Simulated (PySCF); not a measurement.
Electron correlation in I (iodine, neutral)

[Kr] 4d10 5s1 5p6, 2S determinant (an excited configuration). All numbers are calculated (PySCF 2.14, a scalar-relativistic core potential, in cc-pV5Z-PP with ECP28MDF (7s7p5d3f2g1h, 103 functions)). Frozen: 4s2 4p6 4d10; 7 electrons correlated.

| level | correlation energy (mhartree) |
| --- | --- |
| CCSD | -259.88 |
| (T) | -42.09 |
| CCSD(T) | -301.97 |

Diagnostics: T1 = 0.026, D1 = 0.0505, largest double amplitude 0.266.

A double-excitation amplitude exceeds 0.15, a sign of near-degeneracy.

Cost of the coupled-cluster step: roughly 60 core-seconds, for 7 correlated electrons.
